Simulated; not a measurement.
Reactions of BFH5NOSi (`N[SiH2]OBF`).

Computed with an electronic-structure code on PBE0-D4/def2-TZVP structures; ΔE is electronic, products minus reactants. CCSD(T)/CBS is the MP2 limit (def2-TZVPP, def2-QZVPP) plus CCSD(T) − MP2 in def2-TZVPP, frozen cores. This one scheme is used for every species. Functionals use def2-TZVPP. def2 core potentials past Kr. For Cd outer-core shells are correlated without core-valence functions, which leaves a few kJ/mol of doubt a bond. One conformer a species, not always the lowest.

```csv
reaction,MP2/CBS(def2) (kcal/mol),r2SCAN-D4 (kcal/mol),CCSD(T)/CBS(def2) (kcal/mol)
`N[SiH2]OBF` + `O[SiH3]` → `N[SiH2]O[SiH3]` + `OBF`,-4.7,-4.7,-4.7
`N[SiH2]OBF` + `C=CS` → `C=CS[SiH2]N` + `OBF`,8.1,8.6,9.1
`N[SiH2]OBF` + `C[S][Cd][OH]` → `O[SiH2]OBF` + `C[S][Cd][NH2]`,-6.3,-5.5,-5.6
`N[SiH2]OBF` + `C[CH]([AlH2])CO` → `C[CH]([AlH2])BF` + `N[SiH2]OCO`,32.0,29.0,31.1
`N[SiH2]OBF` + `BC1CO1` → `B[SiH2]OBF` + `NC1CO1`,36.8,33.5,34.1
`N[SiH2]OBF` + `CNP` → `CNBF` + `N[SiH2]OP`,-0.7,-1.3,-1.0
`N[SiH2]OBF` + H₂O → `O[SiH2]OBF` + NH₃,-9.5,-10.5,-9.6
`N[SiH2]OBF` + `N[SiH](N)Cl` → `N[SiH2]N[SiH](N)Cl` + `OBF`,7.4,7.5,7.6
`N[SiH2]OBF` + H₂ → `FBO[SiH3]` + NH₃,12.9,12.1,11.4
`N[SiH2]OBF` + SiH₄ → `FBO[SiH2][SiH3]` + NH₃,18.8,15.9,17.0
```

Largest T1 diagnostic: 0.015, for `C[S][Cd][OH]`.

Wall times of runs on species here (2 to 14 atoms): PBE0-D4/def2-TZVPP single point (26 runs), 0.05 to 5.5 s each on 2 to 4 threads, plus one NVIDIA H100 GPU for one of the runs; PBE0-D4/def2-TZVP vibrational analysis (19 runs), 0.15 s to 3.1 min each on 2 to 4 threads. They ran on various AMD EPYC, Arm Neoverse and Intel Xeon processors (where recorded). Some hosts and some GPUs were shared, and the program was a development build.
